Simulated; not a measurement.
Molecule: BH, charge 0, multiplicity 3 (the lowest triplet, ³Π, an excited state; the ground state of BH is a closed-shell singlet). 
Structure (B3LYP-D3(BJ)/def2-TZVP minimum search):
```
B
H 1 1.1920
```
Charge 0, spin multiplicity 3.

Basis-set convergence of Hartree-Fock and CCSD correlation energies (hartree) with the program. Cores are frozen in MP2, double hybrids, RPA and coupled cluster. Open shells: UHF or UKS. Spin-orbit coupling is left out. Non-relativistic.

```
basis        functions      E(HF)  E(corr, CCSD)
-----------  ---------  ---------  -------------
aug-cc-pVDZ         32  -25.11232       -0.05636
aug-cc-pVTZ         69  -25.11673       -0.06486
aug-cc-pVQZ        126  -25.11805       -0.06714
```

**Question.** Extrapolate the correlation energy of the two largest sets (X = 3 and 4) as X^-3.

**Answer.** E(corr) = (64·(-0.06714) - 27·(-0.06486))/37 = -0.0688 Eh, an estimate of the basis-set limit. The largest set recovers 97.6 % of it.
